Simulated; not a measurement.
The numbers below are computed, except where a source is named.
Po47+, configuration [Ar] 3d10 4s1 4p6 4d2 (not the ground configuration). Code: a radial shooting solver on a logarithmic mesh with Libxc functionals. Model: scalar-relativistic Kohn-Sham, LDA (Slater exchange, Perdew-Wang correlation), spin-polarised, spherical densities, finite nucleus; open shells are filled with parallel spins first (spin-orbit coupling, left out, can overturn this in heavy ions); Fermi nuclear charge, rms radius 5.5628 fm.

Normalised radial functions P(r) = r R(r), r in bohr:

r           4s up  4d down
0.002218   0.4154   0.0004
0.002501   0.4432   0.0005
0.00282    0.4707   0.0007
0.003179   0.4975   0.0010
0.003585   0.5228   0.0014
0.004042   0.5456   0.0019
0.004557   0.5649   0.0026
0.005138   0.5794   0.0035
0.005793   0.5875   0.0049
0.006531   0.5875   0.0067
0.007364   0.5775   0.0091
0.008303   0.5554   0.0125
0.009362   0.5191   0.0170
0.01047    0.4706   0.0227
0.01181    0.4011   0.0308
0.01331    0.3123   0.0417
0.01501    0.2034   0.0561
0.01692    0.0751   0.0750
0.01908   -0.0705   0.0999
0.02151   -0.2294   0.1320
0.02426   -0.3948   0.1732
0.02735   -0.5572   0.2251
0.03083   -0.7044   0.2897
0.03477   -0.8213   0.3685
0.0392    -0.8912   0.4626
0.0442    -0.8970   0.5719
0.04983   -0.8239   0.6948
0.05618   -0.6623   0.8273
0.06335   -0.4115   0.9621
0.07085   -0.1070   1.0805
0.07989    0.2694   1.1852
0.09007    0.6564   1.2492
0.1016     0.9984   1.2512
0.1145     1.2327   1.1706
0.1291     1.3000   0.9899
0.1456     1.1584   0.7003
0.1641     0.7972   0.3068
0.1851     0.2474  -0.1685
0.2086    -0.4171  -0.6838
0.2352    -1.0890  -1.1816
0.2652    -1.6502  -1.5964
0.2991    -2.0011  -1.8682
0.3372    -2.0893  -1.9579
0.3802    -1.9253  -1.8594
0.4286    -1.5784  -1.6042
0.4794    -1.1797  -1.2786
0.5406    -0.7674  -0.9062
0.6095    -0.4381  -0.5733
0.6872    -0.2170  -0.3202
0.7748    -0.0920  -0.1558
0.8736    -0.0328  -0.0650
0.985     -0.0096  -0.0229
1.111     -0.0023  -0.0066

4s up: eigenvalue -2964.1 eV, 3 radial nodes at r = 0.0180, 0.0734, 0.194 bohr, <r> = 0.336 bohr, 90 % of the charge inside 0.475 bohr. 4d down (empty): eigenvalue -2424.8 eV, 1 radial node at r = 0.178 bohr, <r> = 0.345 bohr, 90 % of the charge inside 0.501 bohr.

Cost: the calculation behind this took 0.19 s of wall time on one thread (processor not recorded).
